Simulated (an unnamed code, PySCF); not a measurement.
Gas-phase reaction (SMILES): COBOC [dimethoxyborane] + B (BH3) + 2 O (H2O) → 2 BO (H3BO) + 2 CO (CH4O); bond separation energy.

Structures are relaxed separately at B3LYP-D3(BJ)/def2-TZVP in the unnamed code, one conformer each, not searched for the lowest. Correlated levels leave the core frozen unless marked. Spin-orbit coupling is left out. Non-relativistic. Basis-set limits of correlation are two-point, X^-3; Hartree-Fock from the larger set. [CCSD(T)-MP2]/basis is that difference in the basis named. Thermal terms are rigid-rotor harmonic-oscillator values from B3LYP-D3(BJ) frequencies (unnamed code or PySCF) at 298.15 K and 1 atm. 1 Eh = 627.5095 kcal/mol.

```csv
species,"E, RI-MP2/CBS(cc-pVTZ,cc-pVQZ)+[CCSD(T)-MP2]/cc-pVTZ (unnamed code) (Eh)","E, B3LYP-D3(BJ)/def2-TZVPD (unnamed code + dftd3) (Eh)",H - E (Eh),G - E (Eh)
COBOC,-255.52801,-255.92695,0.10627,0.06790
B (BH3),-26.55181,-26.62529,0.03008,0.00872
BO (H3BO),-101.80218,-101.96285,0.03929,0.01314
CO (CH4O),-115.61425,-115.78119,0.05533,0.02827
O (H2O),-76.37659,-76.46738,0.02495,0.00353
```

Question: Work out ΔE and ΔH, ΔG, ΔS and the equilibrium constant at 298.15 K at the first level, then ΔH at the second.

Answer: 
1. ΔE = [2×(-101.80218) + 2×(-115.61425)] - [(-255.52801) + (-26.55181) + 2×(-76.37659)] = 0.00014 Eh = 0.1 kcal/mol at RI-MP2/CBS(cc-pVTZ,cc-pVQZ)+[CCSD(T)-MP2]/cc-pVTZ.
2. The terms H - E add up to 0.00299 Eh, so ΔH = (0.00014 + (0.00299))×627.5095 = 2.0 kcal/mol.
3. The terms G - E add up to -0.00086 Eh, so ΔG = -0.45 kcal/mol, and ΔS = (0.00299 - (-0.00086))×627509.5/298.15 = 8.1 cal/(mol K).
4. log10 K = -ΔG/(RT ln 10) = 0.3, with RT ln 10 = 1.3642 kcal/mol.
5. At B3LYP-D3(BJ)/def2-TZVPD the same steps give ΔE = -0.7 and ΔH = 1.2 kcal/mol, a shift of -0.8 from the first level.
6. With ΔG under 1 kcal/mol in size, these levels don't settle on which side the equilibrium lies.
7. These values are not checked against measurement here, since the tables used lack a sound gas-phase enthalpy of formation for at least one species.
